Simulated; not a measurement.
Correlation energies from several functionals, in hartree. Species: Cm+ [Rn] 5f7 7s2; C4+ [He]; Cs [Xe] 6s1. All-electron calculation, non-relativistic Kohn-Sham, r2SCAN, spin-polarised, spherical densities, point nucleus; meta-GGA in the generalised Kohn-Sham scheme. Program: a radial shooting solver on a logarithmic mesh with Libxc functionals. Every spin shell is full or empty, so the densities are truly spherical. Functionals are evaluated on that one density, not self-consistently.

functional	Cm+	C4+	Cs
PW92	-10.089	-0.17292	-5.2571
VWN5	-10.129	-0.17385	-5.2794
Chachiyo	-9.9775	-0.16991	-5.1898
P86	-6.7479	-0.058419	-3.3569
PW91	-6.4413	-0.057087	-3.1919
AM05	-9.5418	-0.15075	-4.9038
OP (B88)	-5.0938	-0.071678	-2.6985
SCAN	-6.0782	-0.042877	-2.9491
r2SCAN	-6.0887	-0.042877	-2.9675
Tao-Mo	-5.8969	-0.032622	-2.8579

Run times: 3 timed runs behind this needed 0.11 to 0.72 s of wall time each, on one thread (processor not recorded).
